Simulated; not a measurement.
Q: Species: Hs. Configuration: [Rn] 5f14 6d6 7s2. Calculated with a radial shooting solver on a logarithmic mesh with Libxc functionals: Dirac Kohn-Sham, LDA (Slater exchange, Perdew-Wang correlation), spin-unpolarised, spherical densities, point nucleus; open shells fill j = l - 1/2 first. Some entries of the table are withheld. Estimate them.

| orbital | occ. | eigenvalue (hartree) | r(max) (bohr) | <1/r> (bohr^-1) |
|---|---|---|---|---|
| 1s1/2 | 2 | -6407.934 | 0.005749 | 173.7 |
| 2s1/2 | 2 | -1279.125 | 0.03697 | 45.80 |
| 2p1/2 | 2 | -1238.023 | 0.02478 | 45.48 |
| 2p3/2 | 4 | -912.5213 | 0.03613 | 27.51 |
| 3s1/2 | 2 | (1) | 0.1060 | 16.12 |
| 3p1/2 | 2 | -320.3893 | 0.09705 | 15.94 |
| 3p3/2 | 4 | -242.3109 | 0.1192 | 11.15 |
| 3d3/2 | 4 | -215.8922 | 0.09031 | 11.06 |
| 3d5/2 | 6 | -202.0012 | 0.09581 | 10.30 |
| 4s1/2 | 2 | -94.43474 | 0.2349 | 6.857 |
| 4p1/2 | 2 | -85.89128 | 0.2298 | 6.717 |
| 4p3/2 | 4 | -63.97065 | 0.2708 | 5.081 |
| 4d3/2 | 4 | -51.28154 | 0.2568 | 4.915 |
| 4d5/2 | 6 | -47.62466 | 0.2675 | 4.644 |
| 4f5/2 | 6 | -30.91724 | 0.2198 | 4.426 |
| 4f7/2 | 8 | -29.85821 | 0.2243 | 4.325 |
| 5s1/2 | 2 | -23.40524 | 0.4705 | 3.150 |
| 5p1/2 | 2 | -19.73288 | 0.4772 | 3.026 |
| 5p3/2 | 4 | -13.62312 | 0.5558 | 2.389 |
| 5d3/2 | 4 | -8.45486 | 0.5785 | 2.179 |
| 5d5/2 | 6 | -7.57852 | 0.6015 | 2.067 |
| 6s1/2 | 2 | (2) | (3) | 1.355 |
| 6p1/2 | 2 | -2.61323 | 1.012 | 1.231 |
| 5f5/2 | 6 | -1.62049 | 0.6650 | 1.648 |
| 6p3/2 | 4 | -1.48685 | 1.218 | 0.9547 |
| 5f7/2 | 8 | -1.45538 | 0.6788 | 1.602 |
| 7s1/2 | 2 | -0.28773 | 2.354 | 0.4574 |
| 6d3/2 | 4 | -0.22887 | 1.547 | 0.6528 |
| 6d5/2 | 2 | -0.15950 | 1.656 | 0.5928 |

A: 
(1) 3s1/2 eigenvalue (hartree): -338.7125
(2) 6s1/2 eigenvalue (hartree): -3.83403
(3) 6s1/2 r(max) (bohr): 0.9529

Timing: the run behind this needed 0.22 s (wall time) on one thread (processor not recorded).
